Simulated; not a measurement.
Values are calculated unless marked as measured or tabulated.
Question: Rf, 104 electrons, occupied as [Rn] 5f14 6d1 7s2 7d1 (not the ground configuration). Code: a radial shooting solver on a logarithmic mesh with Libxc functionals. Model: Dirac Kohn-Sham, PBE, spin-unpolarised, spherical densities, point nucleus; open shells fill j = l - 1/2 first.

Spin-orbit splittings of the eigenvalues, e(l+1/2) - e(l-1/2), with zeta = 2 splitting/(2l+1) and mean radii in bohr:

| shell | occ. | splitting (eV) | zeta (eV) | <r> j=l-1/2 | <r> j=l+1/2 |
|---|---|---|---|---|---|
| 2p | 6 | 7211 | 4807 | 0.03659 | 0.04864 |
| 3p | 6 | 1714 | 1143 | 0.1129 | 0.1344 |
| 3d | 10 | 317.4 | 126.9 | 0.1151 | 0.1211 |
| 4p | 6 | 473.5 | 315.7 | 0.2574 | 0.2977 |
| 4d | 10 | 81.64 | 32.66 | 0.2904 | 0.3016 |
| 4f | 14 | 23.20 | 6.628 | 0.2827 | 0.2880 |
| 5p | 6 | 126.8 | 84.56 | 0.5389 | 0.6224 |
| 5d | 10 | ? | ? | 0.6733 | 0.7009 |
| 5f | 14 | 2.982 | 0.8521 | 0.9285 | 0.9584 |
| 6p | 6 | 20.56 | 13.71 | 1.259 | 1.533 |
| 6d | 1 | 1.086 | 0.4343 | 2.377 | 2.564 |
| 7d | 1 | 0.03231 | 0.01292 | 10.95 | 11.27 |

Estimate the 5d splitting.

Answer: 18.45 eV (zeta = 7.382 eV).

Time and hardware: the run behind this needed 0.36 s of wall time on one thread (processor not recorded).
